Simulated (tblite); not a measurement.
Problem. Write Cartesian coordinates for `[CH2]CO[C@H](F)OC` [radical] as optimised with GFN2-xTB. (Doublet state.)

Solution. 
```
atom  x, y, z in Å
C1     2.3534    0.3822   -0.4988
C2     1.7595   -0.9590   -0.5775
O3     0.6847   -1.1983    0.3276
C4    -0.3429   -0.3189    0.2856
F5    -0.1379    0.6914    1.2342
O6    -1.4905   -0.9811    0.5805
C7    -2.6579   -0.1777    0.5412
H8     3.0209    0.7053   -1.2719
H9     2.1835    1.0038    0.3563
H10    2.4850   -1.7464   -0.3122
H11    1.4237   -1.1746   -1.6082
H12   -0.4016    0.2416   -0.6759
H13   -2.7688    0.2953   -0.4408
H14   -3.4874   -0.8551    0.7239
H15   -2.6282    0.5940    1.3142
```

Orientation and origin are arbitrary. Atoms count from 1 in this order. The 4 C–O bonds span 1.353 Å (O3–C4, drawn single) to 1.425 Å (C2–O3, drawn single), a spread of 0.072 Å. Of the pairs four or more bonds apart, F5···H15 is among the closest relative to their van der Waals radii: 2.49 Å, 93 % of the sum of Bondi's values. C1 (carbon bonded to C and 2 H) is planar (angles 120.6°, 120.0° and 119.2°, sum 359.8°, 0.03 Å off the plane of its three neighbours).

Bonds between heavy atoms (Å): C1–C2 1.469, C2–O3 1.425, O3–C4 1.353, C4–F5 1.401, C4–O6 1.357, O6–C7 1.418.

Structure optimised with GFN2-xTB, isolated species. This method treats the open shell by occupation alone, without spin polarisation.

Point group: C1 (no symmetry element, even within 0.4 Å). Its GFN2-xTB frequencies are all real (lowest 34 cm⁻¹). Torsions: H–C1–C2–O3 -168° and 17°, C1–C2–O3–C4 54°, C2–O3–C4–F5 -93°, O3–C4–O6–C7 -179°.

One conformer stands for the species.

These are computed values.

Wall time of the runs with 15 atoms in the input: GFN2-xTB harmonic vibrations run, 0.53 s; GFN2-xTB geometry optimisation, 0.85 s. They ran on one thread of Arm Neoverse N1. The times give a sense of scale, and aren't a controlled comparison. The hosts were shared, so the times are rough.
